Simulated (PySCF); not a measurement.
# Building multiplets from coupling constants

Mapped SMILES: `[F:1][C@:2]12[CH:3]=[CH:4][C@:5]([F:6])([CH2:7]1)[CH2:8]2`. Hydrogens are named by the atom that carries them.

Level of theory: NMR shieldings at PBE0/pcSseg-1/GIAO, GFN2-xTB structure, J: B3LYP/pcJ-1 (spin–dipole term only in couplings to heteroatoms), in PySCF (no solvent, equivalent nuclei averaged, a single conformation, relativity neglected).

Chemical shifts δ = σref − σ; TMS for 1H; 19F against CFCl3, all at this level.

Spectrometer: 800 MHz for 1H. First-order analysis; couplings under 1 Hz (under 4 Hz in carbon signals) are ignored, and nearly equal couplings are merged; the smaller ones broaden or split the lines further.

(1) What pattern does H(C3)/H(C4) show (1H)?

(2) What pattern does F1/F6 show (19F)?

Results:

(1) A doublet of doublets at δ 6.93: 4.5 Hz to F1/F6 (1 × 19F, 3 bonds away), 3.3 Hz to F1/F6 (1 × 19F, 4 bonds away). Lines in Hz from the centre (relative intensity): +3.9 (1), +0.6 (1), -0.6 (1), -3.9 (1). The outer lines are 7.8 Hz apart, the sum of the couplings kept, or 0.010 ppm at this field.

(2) A quartet of doublets of triplets at δ -209.6: 4.9 Hz to Ha(C7)/Ha(C8) and H(C3)/H(C4) (3 × 1H, 3 bonds away), 3.3 Hz to H(C3)/H(C4) (1 × 1H, 4 bonds away), 1.4 Hz to Hb(C7)/Hb(C8) (2 × 1H, 3 bonds away). Lines in Hz from the centre (relative intensity): +10.4 (1), +9.0 (2), +7.6 (1), +7.1 (1), +5.7 (2), +5.5 (3), +4.3 (1), +4.1 (6), +2.7 (3), +2.2 (3), +0.8 (6), +0.6 (3), -0.6 (3), -0.8 (6), -2.2 (3), -2.7 (3), -4.1 (6), -4.3 (1), -5.5 (3), -5.7 (2), -7.1 (1), -7.6 (1), -9.0 (2), -10.4 (1). The outer lines are 20.8 Hz apart, the sum of the couplings kept, or 0.028 ppm at this field.

Wall time of the runs with 14 atoms in the input: PBE0/pcSseg-1 NMR shielding, 16 s; B3LYP/pcJ-1 indirect spin-spin coupling, 61 s. They ran on one thread of Arm Neoverse V2. Each time covers all that its run computed. The hosts were shared with other jobs.
